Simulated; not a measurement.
The numbers below are computed, except where a source is named.
Species: the plutonium ion Pu3+. Configuration: [Hg] 5f5.5 6p5.5 (fractional occupations, a model configuration). Code: a radial shooting solver on a logarithmic mesh with Libxc functionals. Model: scalar-relativistic Kohn-Sham, OLYP, spin-polarised, spherical densities, point nucleus; open shells are filled with parallel spins first (spin-orbit coupling, left out, can overturn this in heavy ions).

Local quantities along the radius. ELF = 1/(1 + alpha^2) is the electron localisation function; alpha = (tau - tau_W)/tau_unif compares the Pauli kinetic energy density with that of the uniform gas (summed over spins). tau is taken from the large components.

| r (bohr) | ELF | alpha |
|---|---|---|
| 0.001486 | 0.999 | 0.02551 |
| 0.001998 | 0.999 | 0.03180 |
| 0.002687 | 0.998 | 0.04202 |
| 0.003583 | 0.997 | 0.05920 |
| 0.004817 | 0.992 | 0.09241 |
| 0.006477 | 0.975 | 0.1617 |
| 0.008639 | 0.911 | 0.3133 |
| 0.01161 | 0.693 | 0.6649 |
| 0.01562 | 0.397 | 1.231 |
| 0.02083 | 0.353 | 1.353 |
| 0.028 | 0.574 | 0.8622 |
| 0.03765 | 0.742 | 0.5901 |
| 0.05021 | 0.647 | 0.7394 |
| 0.06751 | 0.369 | 1.309 |
| 0.09076 | 0.490 | 1.020 |
| 0.1211 | 0.704 | 0.6485 |
| 0.1628 | 0.464 | 1.075 |
| 0.2188 | 0.377 | 1.286 |
| 0.2919 | 0.703 | 0.6501 |
| 0.3924 | 0.555 | 0.8949 |
| 0.5276 | 0.321 | 1.453 |
| 0.7036 | 0.636 | 0.7569 |
| 0.946 | 0.503 | 0.9934 |
| 1.272 | 0.441 | 1.127 |
| 1.696 | 0.584 | 0.8440 |
| 2.281 | 0.414 | 1.189 |
| 3.066 | 0.072 | 3.587 |
| 4.09 | 0.002 | 20.08 |
| 5.499 | 0.000 | 239.5 |

On this mesh the ELF has minima near r = 0.018, 0.078, 0.19, 0.53, 1.1 bohr, which separate the shells, and maxima near 0.038 (0.74), 0.12 (0.70), 0.29 (0.70), 0.70 (0.64), 1.7 (0.58).

Cost: the calculation behind this needed 0.33 s (wall time) on one thread (processor not recorded).
